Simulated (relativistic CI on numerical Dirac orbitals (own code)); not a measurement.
## Line list: Electric-dipole lines, Lv XCIX

Computed by Dirac-Coulomb-Breit CI, KLI orbitals optimised for each configuration, a model potential for QED, unscaled Slater integrals (own radial code, finite nucleus).

Configuration list (outside the closed core [Ne]): 3s²3p⁶, 3s²3p⁵3d, 3s3p⁶3d, 3s²3p⁵4s, 3s²3p⁵4p, 3s²3p⁵4d, 3s²3p⁵4f, 3s3p⁶4s, 3s3p⁶4p, 3s²3p⁵5s, 3s3p⁶4d, 3p⁶3d4p, 3s²3p⁵5p, 3s3p⁶4f, 3s²3p⁵5d, 3s²3p⁵5f, 3s²3p⁵5g, 3s²3p⁵6s, 3s²3p⁵6p, 3s²3p⁵6d, 3s3p⁶5s, 3s3p⁶5p, 3p⁶3d², 3p⁵3d³, 3p⁵3d²4s, 3p⁵3d²4p, 3p⁵3d²4d, 3p⁵3d²4f, 3p⁶3d4s, 3p⁵3d4s², 3p⁵3d4s4p, 3p⁵3d4s4d, 3p⁵3d4s4f. Double excitations out of closed p, d and f shells are left out; levels of such configurations are missing from the list, as are those of other unlisted configurations, and high levels can miss mixing partners. These lack a partner that the ground configuration has and come out too high: 3s²3p⁵5s, 3s²3p⁵5p, 3s²3p⁵5d, 3s²3p⁵5f, 3s²3p⁵5g.

| λ vac (Å) | Lower | Upper | A (s⁻¹) | E lower (10³ cm⁻¹) | E upper (10³ cm⁻¹) |
| --- | --- | --- | --- | --- | --- |
| 1.1394 | 3s²3p⁵3d ³F°3 [4] | 3s²3p⁵5f ³G4 [144] | 5.62e+14 | 3679.3 | 91442.5 |
| 1.2007 | 3s²3p⁵3d ³F°4 [6] | 3s²3p⁵5f ³G5 [152] | 5.30e+14 | 8575.8 | 91857.2 |
| 1.5344 | 3s²3p⁶ ¹S0 [1] | 3s²3p⁵4d ¹P°1 [31] | 1.47e+15 | 0.0 | 65170.4 |
| 1.5876 | 3s²3p⁵3d ³F°2 [10] | 3s²3p⁵4f ³G3 [172] | 1.52e+15 | 32651.5 | 95638.5 |
| 1.5896 | 3s3p⁶3d ³D1 [12] | 3s3p⁶4f ³F°2 [179] | 1.36e+15 | 36136.5 | 99046.7 |
| 1.5911 | 3s²3p⁵3d ³P°0 [2] | 3s²3p⁵4f ³D1 [34] | 7.77e+14 | 3497.2 | 66345.7 |
| 1.5916 | 3s²3p⁵3d ³F°3 [4] | 3s²3p⁵4f ³F3 [37] | 3.09e+14 | 3679.3 | 66507.4 |
| 1.5919 | 3s3p⁶3d ³D2 [13] | 3s3p⁶4f ³F°3 [180] | 1.51e+15 | 36252.9 | 99069.2 |
| 1.5927 | 3s²3p⁵3d ³P°1 [3] | 3s²3p⁵4f ³D2 [36] | 9.45e+14 | 3678.0 | 66466.3 |
| 1.5936 | 3s²3p⁵3d ³D°2 [5] | 3s²3p⁵4f ³F3 [37] | 1.21e+15 | 3756.4 | 66507.4 |
| 1.5937 | 3s²3p⁵3d ³F°3 [4] | 3s²3p⁵4f ³G4 [35] | 1.51e+15 | 3679.3 | 66427.2 |
| 1.5946 | 3s²3p⁵3d ³D°2 [5] | 3s²3p⁵4f ³D2 [36] | 5.38e+14 | 3756.4 | 66466.3 |
| 1.5957 | 3s²3p⁵3d ³P°1 [3] | 3s²3p⁵4f ³D1 [34] | 7.29e+14 | 3678.0 | 66345.7 |
| 1.7021 | 3s²3p⁵3d ³P°2 [14] | 3s²3p⁵4f ³D3 [175] | 1.44e+15 | 37708.0 | 96459.0 |
| 1.7032 | 3s3p⁶3d ³D3 [16] | 3s3p⁶4f ³F°4 [181] | 1.50e+15 | 41132.5 | 99847.2 |
| 1.7033 | 3s²3p⁵3d ³F°3 [15] | 3s²3p⁵4f ³G4 [176] | 1.50e+15 | 37772.5 | 96481.9 |
| 1.7060 | 3s²3p⁵3d ³F°4 [6] | 3s²3p⁵4f ³G5 [38] | 1.50e+15 | 8575.8 | 67192.8 |
| 1.7064 | 3s²3p⁵3d ¹D°2 [7] | 3s²3p⁵4f ¹F3 [39] | 1.24e+15 | 8670.2 | 67274.1 |
| 1.7079 | 3s3p⁶3d ¹D2 [17] | 3s3p⁶4f ¹F°3 [182] | 1.43e+15 | 41364.9 | 99917.8 |
| 1.7089 | 3s²3p⁵3d ³D°3 [8] | 3s²3p⁵4f ³F4 [40] | 1.34e+15 | 8822.2 | 67340.6 |
| 1.7198 | 3s²3p⁵3d ¹P°1 [9] | 3s²3p⁵4f ¹D2 [41] | 1.20e+15 | 9241.0 | 67387.7 |
| 2.0479 | 3s²3p⁶ ¹S0 [1] | 3s²3p⁵4s ¹P°1 [19] | 3.64e+14 | 0.0 | 48831.6 |
| 3.0085 | 3s²3p⁶ ¹S0 [1] | 3s²3p⁵3d ³D°1 [11] | 2.67e+14 | 0.0 | 33239.7 |
| 3.0586 | 3s²3p⁵3d ¹D°2 [7] | 3s3p⁶3d ¹D2 [17] | 1.77e+14 | 8670.2 | 41364.9 |
| 3.0624 | 3s²3p⁵4f ³G5 [38] | 3s3p⁶4f ³F°4 [181] | 2.86e+14 | 67192.8 | 99847.2 |
| 3.0638 | 3s²3p⁵4d ³F°4 [30] | 3s3p⁶4d ³D3 [177] | 2.95e+14 | 65128.5 | 97767.8 |
| 3.0700 | 3s²3p⁵3d ³F°3 [4] | 3s3p⁶3d ³D2 [13] | 3.18e+14 | 3679.3 | 36252.9 |
| 3.0716 | 3s²3p⁵3d ³F°4 [6] | 3s3p⁶3d ³D3 [16] | 2.91e+14 | 8575.8 | 41132.5 |
| 3.0809 | 3s²3p⁵3d ³P°1 [3] | 3s3p⁶3d ³D1 [12] | 1.84e+14 | 3678.0 | 36136.5 |
| 3.0950 | 3s²3p⁵3d ³D°3 [8] | 3s3p⁶3d ³D3 [16] | 1.22e+14 | 8822.2 | 41132.5 |
| 3.5295 | 3s²3p⁵4d ³F°3 [28] | 3s²3p⁵5f ³G4 [144] | 2.37e+14 | 63109.7 | 91442.5 |
| 3.7413 | 3s²3p⁵4d ³F°4 [30] | 3s²3p⁵5f ³G5 [152] | 2.52e+14 | 65128.5 | 91857.2 |
| 3.7426 | 3s²3p⁵4d ¹D°2 [32] | 3s²3p⁵5f ¹F3 [153] | 2.06e+14 | 65170.6 | 91890.4 |
| 3.7460 | 3s²3p⁵4d ³D°3 [33] | 3s²3p⁵5f ³F4 [155] | 2.25e+14 | 65221.3 | 91916.6 |
| 3.8750 | 3s²3p⁵4f ³D1 [34] | 3s²3p⁵5g ³F°2 [157] | 2.95e+14 | 66345.7 | 92152.2 |
| 3.8817 | 3s²3p⁵4f ³G4 [35] | 3s²3p⁵5g ³H°5 [158] | 4.19e+14 | 66427.2 | 92188.9 |
| 3.8835 | 3s²3p⁵4f ³D2 [36] | 3s²3p⁵5g ³G°3 [159] | 3.34e+14 | 66466.3 | 92216.4 |
| 3.8871 | 3s²3p⁵4f ³F3 [37] | 3s²3p⁵5g ³G°4 [160] | 3.73e+14 | 66507.4 | 92233.3 |
| 3.9652 | 3s²3p⁵4f ³G5 [38] | 3s²3p⁵5g ³H°6 [163] | 4.23e+14 | 67192.8 | 92412.5 |
| 3.9725 | 3s²3p⁵4f ¹F3 [39] | 3s²3p⁵5g ¹G°4 [165] | 3.74e+14 | 67274.1 | 92447.1 |
| 3.9802 | 3s²3p⁵4f ³F4 [40] | 3s²3p⁵5g ³G°5 [166] | 3.92e+14 | 67340.6 | 92464.9 |
| 3.9938 | 3s²3p⁵4f ¹D2 [41] | 3s²3p⁵5g ¹F°3 [164] | 3.71e+14 | 67387.7 | 92426.2 |
| 7.6955 | 3s²3p⁵4p ³D2 [21] | 3s²3p⁵4d ³F°3 [28] | 4.91e+13 | 50115.1 | 63109.7 |
| 7.9029 | 3s²3p⁵4s ³P°2 [18] | 3s²3p⁵4p ³D3 [22] | 4.83e+13 | 48764.4 | 61418.0 |
| 10.821 | 3s²3p⁶ ¹S0 [1] | 3s²3p⁵3d ¹P°1 [9] | 1.14e+13 | 0.0 | 9241.0 |

Terms are leading LS components. Brackets give the number of a level in order of energy, since labels repeat. The list gives strong lines, with weight on those to low levels, without lines whose two gauges differ by over a factor of 2.5, among the lowest 400 of 2050 levels, so that lines to higher ones, which can be the strongest, are missing. Levels whose partners in the same complex of configurations lie outside the list can be far off, and so can their lines. Rates are taken at the computed energies, electric ones in the length gauge.

At this charge energies of transitions that change n are usually good to better than 1 %, and those within a shell (Δn = 0) to a few per cent.

LS names give the leading component of a level, which can be under half, so a name can repeat, a term be missing and a line seem to break the LS rules.

The calculation behind this took 9.3 s (wall time) on one thread of Intel Xeon Platinum 8375C (Ice Lake). The host was shared with other jobs, which can slow a run.
